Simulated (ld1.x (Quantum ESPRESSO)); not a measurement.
**Pseudopotential generation for Cu (Z = 29): TM, LDA (PZ), scalar-relativistic.**

Cu (Z = 29), norm-conserving Troullier–Martins (Kleinman–Bylander form), made with ld1.x (Quantum ESPRESSO) 7.5 (LDA (PZ), scalar-relativistic). Core [Ar], reference 3d10 4s1 4p0. Waves: 4s (bound): rc 2.30 bohr; 4p (bound, empty): rc 3.60 bohr; 3d (bound): rc 1.60 bohr. Local part: all-electron potential smoothed inside 2.90 bohr (lloc = -1). Core correction: none.

(1) Estimate the cutoffs (Ry, on a coarse ladder) from which the occupation-weighted sum of valence levels, in a spherical-Bessel basis at the reference potential, stays within 10 and 1 mRy of its value at 400 Ry.

(2) Does the potential have ghost states?

(3) Which valence shell sets the plane-wave cutoff?

Answers

(1) 120 Ry and 200 Ry.

(2) No extra level below or beside the all-electron valence levels (s, p, d, f tested).

(3) 3d: its level needs 120 Ry to come within 1 mRy, against 21 Ry for 4s.

Its largest configuration-test error is -951 meV (3d8 4s0 4p0). 1 of 9 tests not solved or not reliable.

Time and hardware: the run behind this needed 1.6 s of wall time on one thread (processor not recorded).
